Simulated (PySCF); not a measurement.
Isomers of C3H12SSi3, one GFN2-xTB conformer each. Single-point energies are computed at PBE0/pcSseg-1 (PySCF, gas phase, no added dispersion term), electronic only.

Task: Rank them by PBE0/pcSseg-1 energy, lowest first (kJ/mol).
A. `[CH2:1]=[CH:2][CH2:3][SiH2:4][SiH2:5][S:6][SiH3:7]` with C1–C2–C3–Si4 -95°, C2–C3–Si4–Si5 61°, C3–Si4–Si5–S6 59°, Si4–Si5–S6–Si7 72°
B. `[SiH3:1][CH2:2][C@@H:3]1[CH2:4][Si@@H:5]([SH:6])[SiH2:7]1` with Si1–C2–C3–C4 -62°, C4–Si5–S6–H 47°, C2–C3–C4–Si5 -136°, C3–C4–Si5–S6 -107°, C4–Si5–Si7–C3 -7°, C2–C3–Si7–Si5 132°
C. `[CH3:1][C:2](=[S:3])[C@@H:4]([SiH3:5])[SiH2:6][SiH3:7]` with C1–C2–C4–Si5 147°, C2–C4–Si6–Si7 174°
D. `[CH2:1]=[CH:2][SiH2:3][CH2:4][SiH2:5][S:6][SiH3:7]` with C1–C2–Si3–C4 10°, C2–Si3–C4–Si5 70°, Si3–C4–Si5–S6 -176°, C4–Si5–S6–Si7 -168°

Result: D (0.0), A (28.3), B (61.9), C (142.6).

As drawn, the lowest has a C=C bond outside aromatic rings, which the highest lacks; the highest has an Si–Si bond and a C=S bond, which the lowest lacks. GFN2-xTB itself gives, in the same order: 13.5, 0.0, 71.2, 104.2. GFN2-xTB puts C=CC[SiH2][SiH2]S[SiH3] lowest instead; measured from each level's own lowest isomer, the values differ by up to 38.4 kJ/mol (CC(=S)[C@@H]([SiH3])[SiH2][SiH3]: 104.2 against 142.6).

Task: Which frontier levels, dipoles and rotational constants go with these structures?

Result: 
```tsv
SMILES	HOMO (eV, PBE0/pcSseg-1)	LUMO (eV)	dipole (D)	A, B, C (MHz)
C=C[SiH2]C[SiH2]S[SiH3]	-7.18	-0.47	1.26	2878, 439.0, 417.0
C=CC[SiH2][SiH2]S[SiH3]	-7.11	-0.67	1.71	1851, 628.5, 576.8
[SiH3]C[C@@H]1C[Si@@H](S)[SiH2]1	-6.97	-0.68	1.75	2251, 554.8, 483.2
CC(=S)[C@@H]([SiH3])[SiH2][SiH3]	-6.41	-2.01	2.76	1832, 697.1, 593.5
```

Timing: 4 timed runs behind this (PBE0/pcSseg-1 NMR shielding; inputs of 19 atoms) took 44 to 87 s of wall time each, on one thread of Arm Neoverse N1 or Arm Neoverse V1. The hosts were shared with other jobs.
